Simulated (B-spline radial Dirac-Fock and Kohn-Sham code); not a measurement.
How the binding energies of Rf⁹⁺ add up

System: Rf⁹⁺ in the configuration [Rn] 5f9 (tabulated as the ground configuration, which this calculation does not bear out); nuclear rms radius 5.9532 fm (A = 267).

Calculated with a radial atomic solver, using ΔSCF Dirac-Fock with Breit, self-energy and vacuum polarisation, finite nucleus, configuration average. Correlation energy is missing from these numbers. Energies are counted from the vacuum level.

All terms are in eV, carry their sign (relaxation lowers the binding energy) and add up to the binding energy; ⟨r⟩ is the mean radius of the orbital in the initial state.

```csv
subshell,−ε (Koopmans),relaxation,Gaunt,retardation,self-energy,vacuum polarisation,binding energy,⟨r⟩ (bohr)
K (1s),158226.4,-115.08,-825.36,80.47,-574.83,175.08,156966.7,0.011
L1 (2s),31385.3,-67.20,-108.16,8.91,-103.13,31.10,31146.8,0.046
L2 (2p1/2),30391.9,-74.22,-179.80,14.86,-16.53,5.81,30142.0,0.037
L3 (2p3/2),23194.8,-64.94,-104.93,26.93,-9.55,-0.85,23041.5,0.049
M1 (3s),8439.2,-37.44,-22.78,2.02,-24.15,7.43,8364.3,0.121
M2 (3p1/2),7980.3,-39.46,-37.08,2.38,-4.54,1.55,7903.1,0.113
M3 (3p3/2),6255.8,-34.40,-21.05,5.70,-2.69,-0.27,6203.1,0.134
M4 (3d3/2),5552.4,-38.65,-16.21,1.68,1.35,-0.31,5500.2,0.115
M5 (3d5/2),5234.2,-37.11,-11.50,1.82,0.59,-0.28,5187.7,0.121
N1 (4s),2467.1,-17.09,-5.67,0.51,-6.72,2.09,2440.2,0.261
N2 (4p1/2),2250.2,-17.45,-9.30,0.55,-1.13,0.42,2223.3,0.258
N3 (4p3/2),1768.5,-14.84,-4.72,1.45,-0.64,-0.10,1749.6,0.297
N4 (4d3/2),1430.2,-15.41,-2.96,0.25,0.43,-0.10,1412.4,0.289
N5 (4d5/2),1346.4,-14.70,-1.78,0.30,0.23,-0.10,1330.4,0.300
N6 (4f5/2),901.3,-16.15,-0.24,-0.12,0.42,-0.08,885.1,0.282
N7 (4f7/2),877.8,-15.75,0.30,-0.11,0.34,-0.08,862.5,0.287
O1 (5s),721.8,-6.21,-1.41,0.11,-1.84,0.58,713.0,0.527
O2 (5p1/2),627.3,-5.99,-2.27,0.11,-0.26,0.10,619.0,0.540
O3 (5p3/2),497.7,-4.66,-1.02,0.36,-0.13,-0.04,492.2,0.617
O4 (5d3/2),356.3,-4.13,-0.46,0.03,0.14,-0.03,351.8,0.664
O5 (5d5/2),336.5,-3.80,-0.19,0.05,0.09,-0.03,332.6,0.689
"O6,7 (5f)",173.7,-2.59,0.20,-0.04,0.09,-0.02,171.3,0.837
P1 (6s),227.8,-0.99,-0.33,0.02,-0.46,0.15,226.1,1.077
P2 (6p1/2),191.6,-0.92,-0.50,0.02,-0.06,0.02,190.2,1.142
P3 (6p3/2),161.2,-0.57,-0.21,0.08,-0.02,-0.01,160.4,1.308
```

For the deepest level, K (1s), the Breit terms make up -0.475 % of the binding energy, QED -0.255 % and orbital relaxation -0.073 %.

Spin-orbit splittings: 2p 7100.5 eV, 3p 1700.0 eV, 3d 312.5 eV, 4p 473.7 eV, 4d 82.05 eV, 4f 22.64 eV, 5p 126.8 eV, 5d 19.26 eV.

Going to the tabulated ground configuration of the next ion removes an electron from O6,7 (5f), computed at 171.3 eV. NIST lists 169 ± 2.2 eV as the ionisation energy of this species (theoretical), -2.33 eV from the computed value. Where a p, d or f shell is open in either ion the computed value averages over both j values and all terms, while the table refers to the lowest levels; that difference holds spin-orbit splitting (largest in heavy or highly charged ions), term energies where several electrons share open shells, and correlation, and it can reach 10 % or more.
